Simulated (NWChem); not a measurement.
System: CH3NO3Si; SMILES O[Si]1(O)N=CO1

The following NWChem deck was run.

```
start job
memory heap 200 mb stack 900 mb global 1100 mb
geometry units angstroms noautosym nocenter noautoz
  O      0.040301     1.358753    -1.301156
  Si    -0.068764     0.350077    -0.003881
  O     -0.029404     1.355013     1.300587
  N     -1.149858    -1.079212     0.028583
  C     -0.027992    -1.732066     0.008921
  O      1.123310    -0.976182    -0.029104
  H      0.183086     0.928131    -2.161460
  H     -0.356864     0.963826     2.129022
  H      0.112695    -2.833574     0.021463
end
basis spherical
  * library def2-svp
end
dft
  xc xpbe96 cpbe96
  iterations 150
end
cosmo
  do_cosmo_smd true
  solvent dioxane
end
task dft energy
```

Excerpt of the output:

```
             Northwest Computational Chemistry Package (NWChem) 7.3.0
             --------------------------------------------------------

                             Geometry "geometry" -> ""
                             -------------------------

 Output coordinates in angstroms (scale by  1.889725989 to convert to a.u.)

  No.       Tag          Charge          X              Y              Z
 ---- ---------------- ---------- -------------- -------------- --------------
    1 O                    8.0000     0.04030100     1.35875300    -1.30115600
    2 Si                  14.0000    -0.06876400     0.35007700    -0.00388100
    3 O                    8.0000    -0.02940400     1.35501300     1.30058700
    4 N                    7.0000    -1.14985800    -1.07921200     0.02858300
    5 C                    6.0000    -0.02799200    -1.73206600     0.00892100
    6 O                    8.0000     1.12331000    -0.97618200    -0.02910400
    7 H                    1.0000     0.18308600     0.92813100    -2.16146000
    8 H                    1.0000    -0.35686400     0.96382600     2.12902200
    9 H                    1.0000     0.11269500    -2.83357400     0.02146300

 Effective nuclear repulsion energy (a.u.)     311.2521883669

  pbe96 is a nonlocal functional; adding pw91lda local functional.

                                 NWChem DFT Module
                                 -----------------

 Summary of "ao basis" -> "ao basis" (spherical)
 ------------------------------------------------------------------------------
       Tag                 Description            Shells   Functions and Types
 ---------------- ------------------------------  ------  ---------------------
 O                          def2-svp                 6       14   3s2p1d
 Si                         def2-svp                 8       18   4s3p1d
 N                          def2-svp                 6       14   3s2p1d
 C                          def2-svp                 6       14   3s2p1d
 H                          def2-svp                 3        5   2s1p

 in cosmo_initialize ...
 calling solv_data for solv:dioxane

 solvent parameters
 solvname_short: dioxane
 solvname_long:  1,4-dioxane
 dielec:        2.2099
 dielecinf:     2.0232
 nonaqueous SMD model solvent descriptors
 dielec:        2.2099
 sola:          0.0000
 solb:          0.6400
 solc:          0.0000
 solg:         47.1400
 solh:          0.0000
 soln:          1.4224

          ---------------
          -cosmo- solvent
          ---------------
 Cosmo: York-Karplus, doi: 10.1021/jp992097l
 dielectric constant -eps-     =   2.21
 screen = (eps-1)/(eps    )    =   0.54749
 surface charge correction     = lagrangian

   van der Waals surface
 --------------------------

[...]

                                COSMO-SMD solvation results
                                ---------------------------

             internal energy in gas <Psi(g)|H|Psi(g)> =      -609.110554343838
         internal energy in solvent <Psi(s)|H|Psi(s)> =      -609.110196862153
                               delta internal energy  =         0.000357481685 (    0.22 kcal/mol)
   total free energy in solvent <Psi(s)|H+V/2|Psi(s)> =      -609.117793657049
 polarization energy contribution <Psi(s)|V/2|Psi(s)> =        -0.007596794896 (   -4.77 kcal/mol)
    total free energy in solvent including G(SMD-CDS) =      -609.118681391706
                       G(SMD-CDS) energy contribution =        -0.000887734657 (   -0.56 kcal/mol)
     1 M fixed-concentration free energy of solvation =        -0.008127047868 (   -5.10 kcal/mol)

                       DFT Final Molecular Orbital Analysis
                       ------------------------------------

 Vector   25  Occ=2.000000D+00  E=-2.944654D-01
              MO Center= -2.3D-02,  1.1D+00,  2.1D-01, r^2= 2.7D+00
   Bfn.  Coefficient  Atom+Function         Bfn.  Coefficient  Atom+Function
  ----- ------------  ---------------      ----- ------------  ---------------
    36     -0.408708  3 O  px                 4      0.384378  1 O  px
    39     -0.303367  3 O  px                 7      0.288343  1 O  px
    37      0.203366  3 O  py                40      0.140701  3 O  py
    52     -0.094860  4 N  pz                31      0.091611  2 Si d  1
    79      0.076689  6 O  py                38     -0.075247  3 O  pz

 Vector   26  Occ=2.000000D+00  E=-2.402129D-01
              MO Center=  1.2D-03, -9.3D-01, -4.8D-03, r^2= 2.2D+00
   Bfn.  Coefficient  Atom+Function         Bfn.  Coefficient  Atom+Function
  ----- ------------  ---------------      ----- ------------  ---------------
    80      0.450939  6 O  pz                52      0.398708  4 N  pz
    83      0.355787  6 O  pz                55     -0.314551  4 N  pz
    66     -0.162701  5 C  pz                 4      0.115966  1 O  px
    36     -0.112259  3 O  px                69     -0.088288  5 C  pz
     7      0.087510  1 O  px                39     -0.085990  3 O  px

 Vector   27  Occ=2.000000D+00  E=-2.321116D-01
              MO Center= -6.7D-01, -1.1D+00,  1.9D-02, r^2= 2.2D+00
   Bfn.  Coefficient  Atom+Function         Bfn.  Coefficient  Atom+Function
  ----- ------------  ---------------      ----- ------------  ---------------
    50      0.410063  4 N  px                78     -0.325975  6 O  px
    53     -0.294704  4 N  px                81     -0.252180  6 O  px
    51      0.247301  4 N  py                48      0.171336  4 N  s
    49      0.171553  4 N  s                 54     -0.155141  4 N  py
    17     -0.142535  2 Si s                 22      0.124592  2 Si px

 Vector   28  Occ=0.000000D+00  E=-5.038581D-02
              MO Center= -2.4D-01, -1.3D+00,  1.4D-02, r^2= 2.2D+00
   Bfn.  Coefficient  Atom+Function         Bfn.  Coefficient  Atom+Function
  ----- ------------  ---------------      ----- ------------  ---------------
    69      0.558544  5 C  pz                66      0.547584  5 C  pz
    27     -0.394707  2 Si pz                55     -0.362927  4 N  pz
    52      0.327362  4 N  pz                80     -0.197183  6 O  pz
    83     -0.186201  6 O  pz                35      0.166510  3 O  s
     3     -0.147720  1 O  s                 24     -0.112822  2 Si pz

 Vector   29  Occ=0.000000D+00  E=-6.145326D-03
              MO Center= -1.0D-01,  5.9D-01, -5.9D-02, r^2= 5.5D+00
   Bfn.  Coefficient  Atom+Function         Bfn.  Coefficient  Atom+Function
  ----- ------------  ---------------      ----- ------------  ---------------
    18      0.807286  2 Si s                  3     -0.591012  1 O  s
    35     -0.572584  3 O  s                 90      0.510712  7 H  s
    95      0.490509  8 H  s                 63      0.344946  5 C  s
    49     -0.303610  4 N  s                100     -0.251625  9 H  s
    77     -0.206353  6 O  s                  2     -0.194548  1 O  s

 Vector   30  Occ=0.000000D+00  E= 4.348296D-02
              MO Center= -1.4D-01,  5.9D-01,  2.1D-01, r^2= 6.3D+00
   Bfn.  Coefficient  Atom+Function         Bfn.  Coefficient  Atom+Function
  ----- ------------  ---------------      ----- ------------  ---------------
    95      0.824301  8 H  s                 90     -0.710769  7 H  s
    35     -0.497352  3 O  s                  3      0.444451  1 O  s
    25      0.394740  2 Si px                41     -0.236140  3 O  pz
    49      0.228997  4 N  s                 77     -0.214191  6 O  s
     9     -0.197340  1 O  pz                38     -0.185998  3 O  pz

     Multipole analysis of the density
     ---------------------------------

     L   x y z        total         alpha         beta         nuclear
     -   - - -        -----         -----         ----         -------
     0   0 0 0     -0.000000    -27.000000    -27.000000     54.000000

     1   1 0 0      0.209634      0.262686      0.262686     -0.315737
     1   0 1 0     -0.371720     -0.103896     -0.103896     -0.163928
     1   0 0 1     -0.035694      0.028532      0.028532     -0.092759

     2   2 0 0    -34.267528    -52.155548    -52.155548     70.043568
     2   1 1 0     -1.636804      0.085070      0.085070     -1.806945
     2   1 0 1     -1.459398      3.498258      3.498258     -8.455915
     2   0 2 0    -31.000981   -149.004907   -149.004907    267.008834
     2   0 1 1      0.080175      0.326490      0.326490     -0.572806
     2   0 0 2    -22.097471    -75.853832    -75.853832    129.610194
```

Level: PBE/def2-SVP, SMD on the gas-phase geometry. Coordinates come from a PBE-D3(BJ)/def2-SVP optimisation. Solvent: 1,4-dioxane.
